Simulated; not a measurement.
Program: an electronic-structure code. Geometries: PBE0-D4/def2-TZVP. ΔE: electronic, gas phase. CCSD(T)/CBS adds triple-zeta CCSD(T) − MP2 to the extrapolated MP2 energy (def2 sets, frozen cores). This one scheme is used for every species. Functionals use def2-TZVPP. For Se outer-core shells are correlated without core-valence functions, which leaves a few kJ/mol of doubt a bond. Scalar relativity is left out up to krypton. Each species was taken in one conformer, which may not be the lowest.

Consider the ligand exchange at a Zn–N bond: `[CH3][Zn][NH2]` + `FC(F)(F)[SeH]` → `[CH3][Zn][Se]C(F)(F)F` + NH₃.

`[CH3][Zn][NH2]`:

Cartesian coordinates in Å:
```
C 0.370 1.581 -0.114
Zn -0.065 -0.293 -0.008
N -0.453 -2.073 -0.032
H 1.440 1.719 -0.290
H 0.110 2.099 0.811
H -0.169 2.059 -0.935
H -1.402 -2.373 0.134
H 0.168 -2.719 0.434
```

`FC(F)(F)[SeH]`:

Z-matrix (Å, degrees):
```
C
F 1 1.331
F 1 1.331 2 107.3
F 1 1.331 2 108.2 3 -116.6
Se 1 1.960 2 112.5 3 124.2
H 5 1.468 1 91.8 2 -60.6
```

`[CH3][Zn][Se]C(F)(F)F`:

```xyz
10

C    -0.102   -1.906   -1.524
Zn   -0.108   -0.060   -0.949
Se   -0.120    2.177   -0.327
C     0.110    1.737    1.567
F    -1.013    1.906    2.262
F     1.043    2.500    2.129
F     0.487    0.452    1.747
H    -1.116   -2.309   -1.525
H     0.309   -1.992   -2.532
H     0.510   -2.505   -0.847
```

NH₃:

Z-matrix (Å, degrees):
```
N
H 1 1.013
H 1 1.013 2 107.1
H 1 1.013 2 107.1 3 -114.5
```

CCSD(T)/CBS gives -107.8 kJ/mol.

Q: Another level gave -109.6 kJ/mol. Which?
A. BLYP/def2-TZVPP
B. B97M-V/def2-TZVPP
C. r2SCAN0/def2-TZVPP
D. SCS-MP2/def2-TZVPP

A: C. r2SCAN0 -109.6, B97M-V -102.7, BLYP -93.3, SCS-MP2/def2-TZVPP -98.6 kJ/mol.

Largest T1 diagnostic among the species: 0.014.

Leaving LDA and LC-ωPBE aside and taking each functional with its dispersion term where it has one, the values, not all of them listed here, spread over 15.6 kJ/mol, from BHLYP-D4 to BLYP-D4. LDA lies +6.2 kJ/mol from PBE without D4. The D4 term adds −4.6 kJ/mol with B3LYP and −2.7 kJ/mol with PBE0; it sums over pairs of atoms, weighted by their polarisabilities, and B3LYP, whose exchange is more repulsive, gets the larger term. In def2-TZVPP, CCSD(T) changes the Hartree–Fock value by +18.8 kJ/mol (the triples alone add +1.1 kJ/mol) and MP2 changes it by +19.9 kJ/mol.

B3LYP here is the variant with VWN-RPA as its local correlation; programs differ in this.

CCSD(T)/CBS has its own doubt, a few kJ/mol and more with outer-core shells, so smaller differences from it don't rank the levels.

Wall-clock times of runs on species here (4 to 10 atoms): BLYP-D4/def2-TZVPP single point (4 runs), 0.46 to 6 s each on 2 to 4 threads; LC-wPBE/def2-TZVPP single point (3 runs), 0.75 to 11 s each on 2 to 4 threads; PBE0-D4/def2-TZVPP single point (4 runs), 0.46 to 14 s each on 2 to 4 threads; B97M-V/def2-TZVPP single point (4 runs), 1.2 to 26 s each on 2 to 4 threads; CCSD(T)/def2-TZVPP single point (2 runs), 1.6 to 71 s each on 2 to 4 threads; PBE0-D4/def2-TZVP vibrational analysis (4 runs), 7.5 s to 3.2 min each on 2 to 4 threads, plus one NVIDIA H100 GPU for one of the runs. They ran on AMD EPYC 7R13 or Arm Neoverse V2 (where recorded). Some hosts and some GPUs were shared with other jobs. The program was a development build.
